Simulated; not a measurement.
MnH(CO)5 (C5HMnO5), 12 atoms. Hardware: 4 threads of Intel Xeon 6975P-C on a shared host.

Correlated methods freeze 15 core orbitals; core or outer-core shells of Mn are correlated, in sets that lack core-valence functions.

Task: How many basis functions does each of these runs have, and roughly what does it cost? PBE-D4/def2-SVP, charge 0 singlet, relaxation, 6 steps; PBE-QIDH/def2-TZVP, charge 0 singlet, energy, from earlier orbitals; LC-ωPBE/def2-TZVP, charge 0 triplet, energy, from earlier orbitals; PBE0-D4/def2-TZVP, charge 0 triplet, energy, from earlier orbitals; PBE-D4/def2-TZVP, charge 0 singlet, energy, from earlier orbitals; PBE0-D4/def2-TZVP, charge -1 doublet at the geometry of the charge 0 singlet, energy; PBE-D4/def2-TZVP, charge 0 triplet, energy, from earlier orbitals; r2SCAN-D4/def2-TZVP, charge 1 doublet at the geometry of the charge 0 singlet, energy, from earlier orbitals; r2SCAN-D4/def2-TZVP, charge -1 doublet at the geometry of the charge 0 singlet, energy, from earlier orbitals; MP2/def2-TZVP, charge 0 singlet, energy, from earlier orbitals; PBE0-D4/def2-TZVP, charge 0 singlet, energy and forces, from earlier orbitals; PBE-QIDH/def2-TZVP, charge 0 triplet, energy, from earlier orbitals.

Result: Other jobs shared the machine, so times can vary by a factor of up to 3. A dash marks memory too small to be measured apart from the calling script's.

| run | functions | fitting or Cholesky vectors | wall time | peak host memory (GiB) |
| --- | --- | --- | --- | --- |
| PBE-D4/def2-TZVP, charge 0 singlet, energy, from earlier orbitals | 361 | 2141 | 2.9 s | – |
| PBE-D4/def2-TZVP, charge 0 triplet, energy, from earlier orbitals | 361 | 2141 | 5.5 s | 0.83 |
| PBE-D4/def2-SVP, charge 0 singlet, relaxation, 6 steps | 176 | 1990 | 7.5 s | – |
| PBE0-D4/def2-TZVP, charge 0 singlet, energy and forces, from earlier orbitals | 361 | 2209 | 10 s | 1.8 |
| PBE-QIDH/def2-TZVP, charge 0 singlet, energy, from earlier orbitals | 361 | 2496 | 12 s | 1.6 |
| MP2/def2-TZVP, charge 0 singlet, energy, from earlier orbitals | 361 | 2496 | 13 s | 1.6 |
| r2SCAN-D4/def2-TZVP, charge -1 doublet at the geometry of the charge 0 singlet, energy, from earlier orbitals | 361 | 2141 | 14 s | 1 |
| PBE0-D4/def2-TZVP, charge 0 triplet, energy, from earlier orbitals | 361 | 2209 | 17 s | 2.1 |
| LC-ωPBE/def2-TZVP, charge 0 triplet, energy, from earlier orbitals | 361 | 2141 | 19 s | 2.6 |
| r2SCAN-D4/def2-TZVP, charge 1 doublet at the geometry of the charge 0 singlet, energy, from earlier orbitals | 361 | 2141 | 28 s | 2 |
| PBE-QIDH/def2-TZVP, charge 0 triplet, energy, from earlier orbitals | 361 | 2500 | 28 s | 1.9 |
| PBE0-D4/def2-TZVP, charge -1 doublet at the geometry of the charge 0 singlet, energy | 361 | 2209 | 50 s | 3.2 |
